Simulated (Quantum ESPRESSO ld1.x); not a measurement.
Species: the gadolinium ion Gd+. Configuration: [Xe] 4f7 5d1 6s1.

Method: Dirac Kohn-Sham, PW91, spin-unpolarised, spherical densities, point nucleus; open shells are shared between the two j in proportion to 2j + 1; computed with ld1.x of Quantum ESPRESSO 7.5.

Energy parts (hartree):
| part | energy |
|---|---|
| total | -11281.16 |
| kinetic | 12303.70 |
| electron-nucleus | -27698.69 |
| Hartree | 4364.80 |
| exchange-correlation | -250.98 |

Orbitals (lengths in bohr, moments of r in powers of bohr; r(90%) holds 90 % of the orbital's charge):
orbital,occ.,eigenvalue (hartree),r(90%),small-component weight
1s1/2,2,-1839.79,0.0396,5.69e-02
2s1/2,2,-303.816,0.144,1.26e-02
2p1/2,2,-288.495,0.128,1.26e-02
2p3/2,4,-262.913,0.137,1.17e-02
3s1/2,2,-67.5326,0.358,3.98e-03
3p1/2,2,-60.8955,0.351,3.92e-03
3p3/2,4,-55.6482,0.369,3.66e-03
3d3/2,4,-44.1896,0.341,3.54e-03
3d5/2,6,-43.0465,0.347,3.47e-03
4s1/2,2,-13.7880,0.794,1.27e-03
4p1/2,2,-11.2045,0.822,1.19e-03
4p3/2,4,-10.0357,0.864,1.10e-03
4d3/2,4,-5.78025,0.946,9.33e-04
4d5/2,6,-5.56895,0.962,9.08e-04
5s1/2,2,-2.06013,1.92,2.71e-04
5p1/2,2,-1.34930,2.19,2.15e-04
5p3/2,4,-1.18889,2.33,1.91e-04
4f5/2,3,-0.56988,1.47,5.38e-04
4f7/2,4,-0.54207,1.49,5.27e-04
6s1/2,1,-0.34231,5.32,3.74e-05
5d3/2,0.4,-0.31762,3.98,7.70e-05
5d5/2,0.6,-0.30609,4.09,7.31e-05

The highest occupied level is 5d5/2 at -8.329 eV. Summed over all electrons, <r^2> = 59.19 bohr^2, which gives a Langevin (diamagnetic) susceptibility term of -46.9 x 10^-6 cm^3/mol.

Run time: the calculation behind this needed 1.8 s of wall time on one thread (processor not recorded).
